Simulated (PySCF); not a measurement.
Calculation: TPSSh-D3(BJ)/def2-TZVP // r2SCAN-D4/def2-SVP (PySCF 2.14.0). Gas-phase values, no solvent. One relaxed conformer stands for a flexible species; it need not be the lowest. 

Reference species: [Co(H2O)2(NH3)4]3+ (lower singlet) (charge +3, multiplicity 1).

```
Property                                   Value
----------------------------------------  ------
charge on the central atom (meta-Löwdin)  1.12 e
coordination number                            6
```

Changed species: [Co(H2O)6]3+ (near-degenerate singlet) (0 of 6 H2O replaced by NH3, multiplicity 1; the reference has 4 of 6 H2O replaced by NH3, multiplicity 1).

**Question.** What does the change do to the charge on the central atom (meta-Löwdin) and coordination number?

**Answer.** the charge on the central atom (meta-Löwdin) increases by 0.24 e, to 1.36 e; the coordination number hardly moves.
